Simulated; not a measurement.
Co(trop)3 (C₂₁H₁₅CoO₆) was relaxed with r2SCAN-D4 (def2-SVP) in these states: neutral quintet, neutral singlet, neutral triplet. The geometries follow in no particular order.

Single mean-field runs in def2-SVP are fitted with def2-universal-jkfit.

A:

Cartesian coordinates in Å:
```
Co -0.0003 -0.0058 0.0018
O 1.1688 -1.3866 0.5064
C 2.3486 -1.2375 0.0185
C 3.3381 -2.2015 0.3153
C 4.6707 -2.2743 -0.0821
C 5.4142 -1.4088 -0.8918
C 4.9644 -0.2344 -1.5052
C 3.7070 0.3632 -1.4760
C 2.5212 -0.0372 -0.8203
O 1.4682 0.6902 -0.9400
H 2.9619 -3.0018 0.9609
H 5.2153 -3.1444 0.3021
H 6.4603 -1.6796 -1.0642
H 5.7114 0.3013 -2.1020
H 3.5798 1.2938 -2.0388
O -1.4115 -0.7169 1.0173
C -1.4273 -0.2688 2.2220
C -2.4369 -0.7146 3.1042
C -2.6741 -0.3899 4.4375
C -1.9774 0.4756 5.2879
C -0.8438 1.2333 4.9741
C -0.1333 1.3249 3.7800
C -0.3480 0.6846 2.5389
O 0.4526 0.9326 1.5644
H -3.1218 -1.4258 2.6309
H -3.5410 -0.8912 4.8827
H -2.3603 0.5699 6.3086
H -0.4495 1.8509 5.7891
H 0.7360 1.9904 3.7623
O -0.5432 -0.9189 -1.5472
C -1.3747 -0.2400 -2.2544
C -1.8668 -0.7989 -3.4552
C -2.7637 -0.2821 -4.3866
C -3.4364 0.9447 -4.3997
C -3.3529 1.9615 -3.4422
C -2.6080 2.0226 -2.2672
C -1.7205 1.0814 -1.6991
O -1.1362 1.3677 -0.5906
H -1.4574 -1.7954 -3.6513
H -2.9699 -0.9415 -5.2374
H -4.0992 1.1289 -5.2506
H -3.9656 2.8480 -3.6416
H -2.6986 2.9304 -1.6616
```

B:

```xyz
43

Co    0.036    0.070   -0.033
O     0.169    0.934    1.629
C    -0.254    2.149    1.640
C    -0.173    2.880    2.847
C    -0.530    4.197    3.122
C    -1.078    5.173    2.282
C    -1.404    5.036    0.929
C    -1.278    3.932    0.089
C    -0.785    2.633    0.351
O    -0.772    1.762   -0.590
H     0.249    2.292    3.669
H    -0.352    4.512    4.157
H    -1.273    6.150    2.734
H    -1.823    5.930    0.452
H    -1.606    4.051   -0.949
O     0.611   -1.677    0.764
C    -0.323   -2.428    1.189
C    -0.008   -3.693    1.743
C    -0.830   -4.679    2.283
C    -2.219   -4.708    2.439
C    -3.124   -3.709    2.066
C    -2.899   -2.476    1.459
C    -1.695   -1.857    1.041
O    -1.734   -0.712    0.489
H     1.068   -3.895    1.733
H    -0.298   -5.569    2.641
H    -2.643   -5.605    2.902
H    -4.178   -3.926    2.278
H    -3.778   -1.856    1.254
O     1.854    0.524   -0.594
C     2.102    0.156   -1.797
C     3.352    0.469   -2.377
C     3.860    0.181   -3.641
C     3.271   -0.510   -4.705
C     1.995   -1.085   -4.737
C     1.006   -1.117   -3.758
C     1.000   -0.574   -2.453
O    -0.060   -0.713   -1.736
H     4.000    1.028   -1.692
H     4.874    0.555   -3.825
H     3.875   -0.616   -5.611
H     1.728   -1.587   -5.674
H     0.069   -1.625   -4.008
```

C:

```
atom   x (Å)   y (Å)   z (Å)
 Co1  -0.001  -0.001   0.005
  O2   1.943  -0.383  -0.276
  C3   2.759   0.259   0.460
  C4   4.150   0.009   0.352
  C5   5.226   0.596   1.012
  C6   5.244   1.610   1.976
  C7   4.142   2.280   2.520
  C8   2.783   2.113   2.267
  C9   2.113   1.228   1.387
 O10   0.841   1.228   1.339
 H11   4.379  -0.770  -0.382
 H12   6.209   0.204   0.725
 H13   6.228   1.914   2.344
 H14   4.379   3.050   3.263
 H15   2.089   2.750   2.826
 O16  -0.573  -1.530  -1.149
 C17  -0.874  -2.612  -0.550
 C18  -1.334  -3.725  -1.296
 C19  -1.690  -5.005  -0.883
 C20  -1.691  -5.565   0.400
 C21  -1.330  -4.939   1.598
 C22  -0.902  -3.634   1.829
 C23  -0.702  -2.560   0.928
 O24  -0.330  -1.425   1.370
 H25  -1.400  -3.509  -2.368
 H26  -2.012  -5.675  -1.688
 H27  -2.008  -6.610   0.474
 H28  -1.397  -5.565   2.495
 H29  -0.681  -3.357   2.865
 O30  -0.070   1.304  -1.510
 C31  -1.131   1.999  -1.613
 C32  -1.234   2.979  -2.631
 C33  -2.285   3.829  -2.963
 C34  -3.552   3.959  -2.383
 C35  -4.062   3.242  -1.295
 C36  -3.463   2.255  -0.518
 C37  -2.170   1.680  -0.596
 O38  -1.818   0.800   0.252
 H39  -0.326   3.046  -3.240
 H40  -2.087   4.493  -3.813
 H41  -4.218   4.703  -2.831
 H42  -5.087   3.498  -1.002
 H43  -4.057   1.836   0.302
```

Problem. Judge from the bond lengths which geometry belongs to which state (an estimate).

Solution. A is the neutral singlet (Co1–O24 1.878 Å, Co1–O16 1.878 Å, Co1–O2 1.878 Å); B is the neutral triplet (Co1–O24 2.005 Å, Co1–O16 2.004 Å, Co1–O2 1.878 Å); C is the neutral quintet (Co1–O24 2.000 Å, Co1–O16 2.000 Å, Co1–O2 2.001 Å).

The restricted singlet is unstable towards broken spin symmetry in Hartree–Fock (as tested in another run); at r2SCAN-D4/def2-SVP this wasn't settled. At PBE0-D4/def2-TZVP a singlet lies 0.67 eV below the neutral triplet. At PBE0-D4/def2-TZVP a singlet lies 0.28 eV below the neutral quintet.

Cost: 3 timed runs behind this (r2SCAN-D4/def2-SVP relaxation; inputs of 43 atoms) took 18 to 50 s of wall time each, on one NVIDIA H100 GPU, with 4 threads of AMD EPYC 7R13. Launch command: `dft run in.yaml --threads 4 --pin off --events-out ev --progress --plain --max-ram 46080MiB --backend cuda --devices 0, --max-vram 37GiB`. The hosts and some GPUs were shared with other jobs. The program was a development build.
